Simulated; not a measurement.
Results of a calculation; reference values are marked as such.
Q: The mean radii <r> (bohr) of the occupied orbitals of an atom or ion are listed with their occupations. Code: a radial shooting solver on a logarithmic mesh with Libxc functionals. Model: non-relativistic Kohn-Sham, LB94 model potential, spin-polarised, spherical densities, point nucleus.

orbital  occ.      <r>
1s          2  0.01758
2s          2  0.07358
2p          6  0.06206
3s          2   0.1807
3p          6   0.1712
3d         10   0.1483
4s          2   0.3447

Name the element and its charge. Open shells, if any, are filled with parallel spins first.

A: Z = 86, radon, charge +56: Rn56+ in [Ar] 3d10 4s2. The 1s radius gives Z: for a bare nucleus <r> = 1.5/Z, 0.01744 bohr for Z = 86, and screening makes it slightly larger (0.01758 here). The occupations add up to 30, and the charge is Z minus that.

Cost: the calculation behind this took 0.14 s (wall time) on one thread (processor not recorded).
